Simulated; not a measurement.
Consider the substitution at a C–S bond: `BC([SiH3])S[SiH3]` + HCl → `BC([SiH3])Cl` + `[SiH3]S`.

Computed with an electronic-structure code on PBE0-D4/def2-TZVP structures; ΔE is electronic, products minus reactants. CCSD(T)/CBS adds triple-zeta CCSD(T) − MP2 to the extrapolated MP2 energy (def2 sets, frozen cores). This one scheme is used for every species. Functionals use def2-TZVPP. Each species was taken in one conformer, which may not be the lowest.

```
            species  PBE0 energy (Eh)
`BC([SiH3])S[SiH3]`       -1045.11188
                HCl        -460.66547
     `BC([SiH3])Cl`        -815.91000
          `[SiH3]S`        -689.86255
```

Problem. Work out ΔE.

Solution. ΔE = (-815.91000) + (-689.86255) − (-1045.11188) − (-460.66547) = 0.00480 Eh = +3.0 kcal/mol. CCSD(T)/CBS gives +4.6 kcal/mol.

Largest T1 diagnostic among the species: 0.013.

The D4 term adds +3.0 kcal/mol with B3LYP and +1.7 kcal/mol with PBE0; it sums over pairs of atoms, weighted by their polarisabilities, and B3LYP, whose exchange is more repulsive, gets the larger term. In def2-TZVPP, CCSD(T) changes the Hartree–Fock value by +4.8 kcal/mol (the triples alone add +0.8 kcal/mol) and MP2 changes it by +5.8 kcal/mol.

B3LYP here is the variant with VWN-RPA as its local correlation; programs differ in this.

Wall-clock times of runs on species here (2 to 14 atoms): PBE0-D4/def2-TZVPP single point (4 runs), 0.2 to 7.5 s each; CCSD(T)/def2-TZVPP single point (4 runs), 0.25 s to 17 min each. They ran on 2 to 4 threads of Arm Neoverse V1 or Intel Xeon Platinum 8259CL (where recorded). Some hosts were shared, so the times are rough. The program was a development build.
